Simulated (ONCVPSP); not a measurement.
## Te ONCV: all-electron and pseudo phase curves

ONCVPSP 4.0.1 input, shortened (lines: element, Z, core and valence counts, functional; n l f; lmax; l rc ep ncon nbas qcut; lloc lpopt rc5 dvloc0; l nproj debl; icmod fcfact rcfact), PBE, scalar-relativistic:

```
  Te 52.00    8    3        4      upf
    1    0    2.00
    2    0    2.00
    2    1    6.00
    3    0    2.00
    3    1    6.00
    3    2   10.00
    4    0    2.00
    4    1    6.00
    4    2   10.00
    5    0    2.00
    5    1    2.00
    2
    0    1.55    0.00    4    9    3.30
    1    1.65    0.00    4    7    4.90
    2    1.55    0.00    4    8    9.50
    0    5    1.55    0.00
    0    0    3.40
    1    2    2.70
    2    2    0.50
    3    2.75    1.65
```

In the d channel the program set the typed energies aside and used -2.241, 0.250 Ha.

The phase is arctan(r·R′/R) of the radial function R(r), unwrapped; energies in Ha, scanned from -4 to 5 Ha. A pole is an energy at which the radial function vanishes at the test radius. The pseudo phase is shifted by a multiple of π to meet the all-electron one at the reference energy, and phase errors are pseudo minus all-electron; the curves can meet again beyond the range given. Levels narrower than the energy grid can be missing from the lists of poles.

```
channel  radius (bohr)  reference energy (Ha)  poles, all-electron  poles, pseudo  unbroken range about the reference energy with phases within 0.05 rad  phase error 1 Ha above the reference energy (rad)
      s           1.57                  -1.20                 3.68           2.40                                                              below 1.5                                             -0.019
      p           1.67                  -0.82                 3.86    -2.16, 3.94                                                             above -1.7                                             +0.003
      d           1.57                  -2.24                -1.74          -1.74                                                        the whole range                                             +0.000
```

Note: ghosts flagged at negative energy: p at -59.5 eV; no localised positive-energy state flagged. A true bound ghost makes a file unfit for plane-wave use.

Phases in the p channel:

| E (Ha) | all-electron | pseudo |
| --- | --- | --- |
| -3.98 | 1.329 | 4.365 |
| -3.74 | 1.298 | 4.344 |
| -3.50 | 1.268 | 4.318 |
| -3.26 | 1.238 | 4.287 |
| -3.02 | 1.204 | 4.247 |
| -2.78 | 1.166 | 4.191 |
| -2.54 | 1.122 | 4.095 |
| -2.30 | 1.068 | 3.673 |
| -2.06 | 1.000 | 1.200 |
| -1.82 | 0.912 | 0.975 |
| -1.58 | 0.796 | 0.823 |
| -1.34 | 0.636 | 0.647 |
| -1.10 | 0.417 | 0.420 |
| -0.86 | 0.131 | 0.131 |
| -0.62 | -0.196 | -0.195 |
| -0.38 | -0.504 | -0.501 |
| -0.14 | -0.750 | -0.746 |
| 0.10 | -0.931 | -0.928 |
| 0.34 | -1.063 | -1.060 |
| 0.58 | -1.160 | -1.158 |
| 0.82 | -1.234 | -1.233 |
| 1.06 | -1.292 | -1.291 |
| 1.30 | -1.338 | -1.338 |
| 1.54 | -1.376 | -1.376 |
| 1.78 | -1.408 | -1.408 |
| 2.02 | -1.436 | -1.436 |
| 2.26 | -1.460 | -1.459 |
| 2.50 | -1.481 | -1.480 |
| 2.74 | -1.500 | -1.499 |
| 2.98 | -1.517 | -1.516 |
| 3.22 | -1.533 | -1.531 |
| 3.46 | -1.548 | -1.545 |
| 3.70 | -1.562 | -1.558 |
| 3.94 | -1.575 | -1.571 |
| 4.18 | -1.589 | -1.583 |
| 4.42 | -1.602 | -1.594 |
| 4.66 | -1.615 | -1.605 |
| 4.90 | -1.628 | -1.616 |

Time and hardware: the ONCVPSP run behind this needed 3.5 s (wall time) on one thread (processor not recorded). The command was `oncvpsp.x < Te.dat > Te.out`.
